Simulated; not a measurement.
Po+, 83 electrons, occupied as [Hg] 6p2 7f1 (not the ground configuration). Calculated with a radial shooting solver on a logarithmic mesh with Libxc functionals: scalar-relativistic Kohn-Sham, PBE, spin-unpolarised, spherical densities, point nucleus.

Unscreened Slater integrals over Kohn-Sham orbitals (hartree).

integral,value
"F0(7f,7f)",0.046254
"F2(7f,7f)",0.022959
"F4(7f,7f)",0.016190
"F6(7f,7f)",0.012625
"F0(7f,6p)",0.074311
"F2(7f,6p)",0.013975
"G2(7f,6p)",0.011027
"G4(7f,6p)",0.0074752
"F0(7f,6s)",0.076099
"G3(7f,6s)",0.0077841
"F0(7f,5d)",0.078237
"F2(7f,5d)",0.0081860
"F4(7f,5d)",0.0039077
"G1(7f,5d)",0.0062056
"G3(7f,5d)",0.0036584
"G5(7f,5d)",0.0025430
"F0(6p,6p)",0.36223
"F2(6p,6p)",0.19800
"F0(6p,6s)",0.39903
"G1(6p,6s)",0.24736
"F0(6p,5d)",0.44432
"F2(6p,5d)",0.14248
"G1(6p,5d)",0.051857
"G3(6p,5d)",0.045332
"F0(6s,6s)",0.45606
"F0(6s,5d)",0.53859
"G2(6s,5d)",0.10825
"F0(5d,5d)",0.77191
"F2(5d,5d)",0.40593
"F4(5d,5d)",0.27254

Derived for the open shells (J is the average intra-shell exchange parameter used in DFT+U). 6p: J = F2/5 = 0.03960 hartree. 7f: F4/F2 = 0.705, F6/F2 = 0.550, J = (286 F2 + 195 F4 + 250 F6)/6435 = 0.002002 hartree.

Cost: the calculation behind this took 0.26 s of wall time on one thread (processor not recorded).
